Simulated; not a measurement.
Species: the hassium anion Hs-. Configuration: [Rn] 5f14 6d7 7s2. Calculated with a radial shooting solver on a logarithmic mesh with Libxc functionals: scalar-relativistic Kohn-Sham, r2SCAN, spin-polarised, spherical densities, finite nucleus; open shells are filled with parallel spins first (spin-orbit coupling, left out, can overturn this in heavy ions); meta-GGA in the generalised Kohn-Sham scheme; Fermi nuclear charge, rms radius 5.97 fm (estimated from 0.836 A^(1/3) + 0.57 fm); hard spherical wall at 4 bohr.

Local quantities along the radius. ELF = 1/(1 + alpha^2) is the electron localisation function; alpha = (tau - tau_W)/tau_unif compares the Pauli kinetic energy density with that of the uniform gas (summed over spins); s = |grad rho|/(2 (3 pi^2)^(1/3) rho^(4/3)) is the reduced gradient. tau is taken from the large components.

r (bohr)	ELF	alpha	s
0.001269	1.000	0.02246	0.8747
0.001692	0.999	0.02967	0.7988
0.002257	0.998	0.04142	0.7493
0.00301	0.996	0.06201	0.7249
0.004015	0.990	0.1013	0.7250
0.005355	0.968	0.1833	0.7471
0.007142	0.881	0.3667	0.7787
0.009526	0.634	0.7592	0.7734
0.01271	0.372	1.300	0.6363
0.01695	0.369	1.308	0.3916
0.0226	0.596	0.8234	0.2841
0.03015	0.750	0.5778	0.3491
0.04021	0.660	0.7184	0.4617
0.0532	0.384	1.267	0.4239
0.07096	0.445	1.117	0.2064
0.09464	0.690	0.6708	0.2668
0.1262	0.535	0.9316	0.4234
0.1684	0.350	1.361	0.2284
0.2245	0.671	0.7001	0.2184
0.2995	0.596	0.8231	0.4776
0.3994	0.290	1.566	0.3618
0.5327	0.622	0.7802	0.2386
0.7106	0.568	0.8715	0.4283
0.9477	0.448	1.111	0.4944
1.264	0.498	1.004	0.5376
1.686	0.485	1.030	0.5898
2.249	0.539	0.9251	0.6753
2.999	0.477	1.048	1.516

On this mesh the ELF has minima near r = 0.015, 0.061, 0.17, 0.40, 0.95, 1.7 bohr, which separate the shells, and maxima near 0.030 (0.75), 0.095 (0.69), 0.26 (0.70), 0.62 (0.64), 1.3 (0.50), 2.6 (0.56).

Self-consistent cycle (total energy in hartree, residual of the potential): 1: -42526.17374, 1e+01; 2: -42529.18859, 8e+00; 3: -42529.66188, 1e+00; 4: -42529.64298, 3e-01; 5: -42529.76213, 2e-02; 6: -42529.77104, 2e-03; 7: -42529.77126, 1e-04; 8: -42529.77127, 8e-05; 9: -42529.77128, 6e-06.

The run behind this took 0.33 s of wall time on one thread of Intel Xeon Platinum 8375C. The host was shared with other jobs, which can slow a run.
